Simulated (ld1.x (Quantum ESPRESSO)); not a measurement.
## Debugging a pseudopotential input (Pu (Z = 94), ld1.x (Quantum ESPRESSO) 7.5)

Command:

```bash
ld1.x < Pu.in > Pu.out
```

Input:

```
&input
   title='Pu', zed=94., rel=1, dft='PBESOL', iswitch=3,
   config='[Rn] 5f6 6d0 7s2 7p0',
   nld=4, rlderiv=4.75, eminld=-6.0, emaxld=5.0, deld=0.02
 /
 &inputp
   pseudotype=3, tm=.true., lloc=-1, rcloc=1.45,
   nlcc=.true., rcore=1.30,
   file_pseudopw='Pu.UPF', file_wfcaegen='ae.wfc', file_wfcncgen='nc.wfc', file_beta='beta', file_chi='chi', file_wfcusgen='us.wfc'
 /
8
6S  1  0   2.00   0.00  1.80  2.10  0.0
7S  2  0   2.00   0.00  1.80  2.10  0.0
6P  2  1   6.00   0.00  2.40  3.15  0.0
7P  3  1   0.00   0.00  2.40  3.15  0.0
6D  3  2   0.00   0.00  3.90  4.40  0.0
6D  3  2   0.00   60.0  3.90  4.40  0.0
5F  4  3   6.00   0.00  1.40  1.70  0.0
5F  4  3   0.00   0.30  1.40  1.70  0.0
 &test
   configts(1)='5f6 6s2 6p6 6d0 7s2 7p0'
 /
```

Output (end):

```
     s(7P/7P) =  1.000000  <r> =   6.3450  <r2> =   46.5880  r(max) =   5.1126

     ------------------------ End of All-electron run ------------------------

     --------------------- Generating US pseudopotential ---------------------

      Generating local potential from pseudized AE potential:
      Matching radius rcloc =   1.4500

      Local pseudo, rcloc= 1.465 Estimated cut-off energy=    11.72 Ry

      Computing core charge for nlcc:

       r > 1.31 : true rho core
       r < 1.31 : rho core = a sin(br)/r    a=   8.21  b=   2.11

      Integrated core pseudo-charge :   6.19

      Wfc   6S  rcut= 1.789  Using Troullier-Martins method
      Wfc-us  6S rcutus= 2.079  Estimated cut-off energy=    12.60 Ry

      Wfc   7S  rcut= 1.789  Using Troullier-Martins method
      Wfc-us  7S rcutus= 2.079  Estimated cut-off energy=    24.52 Ry

      Wfc   6P  rcut= 2.415  Using Troullier-Martins method
      Wfc-us  6P rcutus= 3.179  Estimated cut-off energy=     8.68 Ry

      Wfc   7P  rcut= 2.415  Using Troullier-Martins method
      Wfc-us  7P rcutus= 3.179  Estimated cut-off energy=    16.19 Ry

      Wfc   6D  rcut= 3.883  Using Troullier-Martins method
      Wfc-us  6D rcutus= 4.400  Estimated cut-off energy=     5.97 Ry
     Message from routine find_coeff:
     giving up minimization, the error is still        NaN

      Wfc   6D  rcut= 3.883  Using Troullier-Martins method
     Message from routine find_qi:
     qmax not found

 %%%%%%%%%%%%%%%%%%%%%%%%%%%%%%%%%%%%%%%%%%%%%%%%%%%%%%%%%%%%%%%%%%%%%%%%%%%%%%
     Error in routine compute_phius (1):
     problems with find_qi
 %%%%%%%%%%%%%%%%%%%%%%%%%%%%%%%%%%%%%%%%%%%%%%%%%%%%%%%%%%%%%%%%%%%%%%%%%%%%%%

     stopping ...
```

Problem. This input was made by a single change from one that runs to its end. What was changed?

Solution. The change: energy of the extra wave 6D set to 60.0 Ry. The program stops during the generation: "compute_phius: problems with find_qi". Messages: giving up minimization, the error is still        NaN; qmax not found.

Timing: of two timed runs behind this (1 unconverged or failed), the shorter lasted 0.53 s of wall time and the longer 7.2 s, on one thread (processor not recorded).
